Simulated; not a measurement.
Values are calculated unless marked as measured or tabulated.
Fractional charge and spin in the 6p shell of lawrencium: the spin-up occupation runs from 2 to 3 and the spin-down occupation from 2 to 3; the fullest corner is Lr2+, [Hg] 5f14 7s(up 0.5, down 0.5) 6p(up 3, down 3). Code: a radial shooting solver on a logarithmic mesh with Libxc functionals. Model: scalar-relativistic Kohn-Sham, PBEsol, spin-polarised, spherical densities, finite nucleus; Fermi nuclear charge, rms radius of each element as measured or else 0.836 A^(1/3) + 0.57 fm. Energy (eV) minus the two flat planes that join the four corners (they meet along the diagonal where the two added fractions sum to one electron); zero is where a piecewise linear energy would lie.

down \ up       2    2.25     2.5    2.75       3
2           0.000  -1.282  -1.704  -1.274   0.000
2.25       -1.282  -1.655  -1.177   0.143  -1.220
2.5        -1.704  -1.177   0.191  -1.126  -1.620
2.75       -1.274   0.143  -1.126  -1.574  -1.210
3           0.000  -1.220  -1.620  -1.210   0.000

Corners above the fullest one (they belong to Lr3+ and the next ion): (up 3, down 2) 52.657 eV, (up 2, down 3) 52.657 eV, (up 2, down 2) 119.38 eV. With half an added electron in each spin the energy lies 0.191 eV from the planes, and with half an added electron in spin up alone -1.704 eV. The planes are only a guide here: the flat-plane condition holds for ground states with one frontier orbital, while this shell lies below other occupied shells, so the corners above the fullest one are inner-hole states and not the ground states of those ions.

Run times: 15 timed runs behind this took 0.47 to 0.49 s of wall time each (median 0.47 s), on one thread (processor not recorded).
